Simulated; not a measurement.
Values are calculated unless marked as measured or tabulated.
Kinetic energies: the exact non-interacting value of the Kohn-Sham orbitals and orbital-free approximations, in hartree. Species: Be3+ 1s1; B4+ 1s1; Mo [Kr] 4d5 5s1. Level of theory: non-relativistic Kohn-Sham, PBE, spin-polarised, spherical densities, point nucleus (a radial shooting solver on a logarithmic mesh with Libxc functionals). Every spin shell is full or empty, so the densities are truly spherical. Functionals are evaluated on that one density, not self-consistently.

| functional | Be3+ | B4+ | Mo |
|---|---|---|---|
| exact | 7.97452 | 12.4679 | 3975.27 |
| Thomas-Fermi | 7.3036 | 11.424 | 3753.8 |
| von Weizsacker | 7.9745 | 12.468 | 1750.8 |
| TF + vW/9 | 8.1897 | 12.809 | 3948.4 |
| TF + vW/5 | 8.8985 | 13.918 | 4104.0 |
| LC94 | 8.1501 | 12.747 | 3978.4 |
| APBEK | 8.1380 | 12.728 | 3981.0 |
| revAPBEK | 8.2092 | 12.839 | 3988.8 |
| Perdew 92 | 8.1914 | 12.812 | 3948.7 |
| LKT | 12.959 | 20.269 | 4792.0 |
| DePristo-Kress | 8.1998 | 12.827 | 3973.0 |
| Ernzerhof | 8.4996 | 13.296 | 3960.7 |

Time and hardware: 3 timed runs behind this took 0.05 to 0.19 s of wall time each, on one thread (processor not recorded).
